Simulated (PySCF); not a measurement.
Cluster models of a semiconductor or oxide, Si5H12, surface changed. Isolated molecules, 0 K electronic values unless said otherwise. One relaxed conformer stands for each flexible species; it need not be the lowest. Strings in code marks are SMILES.

The S1 excitation (TDA) from two functionals at the same geometries (PBE0-D3(BJ)/def2-SVP), both in PySCF: PBE-D3(BJ)/def2-TZVP and PBE0-D3(BJ)/def2-TZVP. Excitations are Tamm–Dancoff values on a coarser integration grid. The basis has no diffuse functions, so Rydberg states are missing or too high.

```tsv
species	PBE-D3(BJ)/def2-TZVP (eV)	PBE0-D3(BJ)/def2-TZVP (eV)
one H of a SiH3 unit replaced by amino (`N[SiH2][Si]([SiH3])([SiH3])[SiH3]`)	4.80	5.50
one H of a SiH3 unit replaced by mercapto (`[SiH3][Si]([SiH3])([SiH3])[SiH2]S` (Si–Si–Si–S torsion -59°, Si–Si–S–H torsion -180°))	4.83	5.54
one H of a SiH3 unit replaced by cyano (`[SiH3][Si]([SiH3])([SiH3])[SiH2]C#N`)	5.37	6.06
one H of a SiH3 unit replaced by bromo (`[SiH3][Si]([SiH3])([SiH3])[SiH2]Br` (Si–Si–Si–Br torsion 59°))	5.04	5.54
```

Over these rows, drawn at random from the members with no instability flagged (it was tested for open shells, ions and some series alone), PBE minus PBE0-D3(BJ): mean -0.65 eV, from -0.71 eV to -0.50 eV.
